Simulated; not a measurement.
Problem. Charge is removed step by step from the 4f down level of Dy2+, starting from [Xe] 4f(up 7, down 3). Code: a radial shooting solver on a logarithmic mesh with Libxc functionals. Model: non-relativistic Kohn-Sham, PBEsol, spin-polarised, spherical densities, point nucleus; relativity is left out, which matters for an element this heavy. At the starting occupation the eigenvalue is -18.744 eV. Estimate the energy to remove one whole electron from this level, the eigenvalue at the end, and how far E(n) bends from a straight line.

Solution. Delta-SCF 27.531 eV; final eigenvalue -36.765 eV; the deviation from the straight line is -2.254 eV at 0.5 electron removed, the largest on the grid computed. Slater's transition state (half an electron removed) gives 27.419 eV. Integrating minus the eigenvalue over the occupation (Janak's theorem) gives 27.531 eV. The mean slope of the eigenvalue, de/dn, is 18.0 eV per electron. Ionisation energy of Dy2+ in the NIST Atomic Spectra Database: 22.89 eV (semi-empirical).

Timing: 11 timed runs behind this took 0.28 to 0.32 s of wall time each (median 0.31 s), on one thread (processor not recorded).
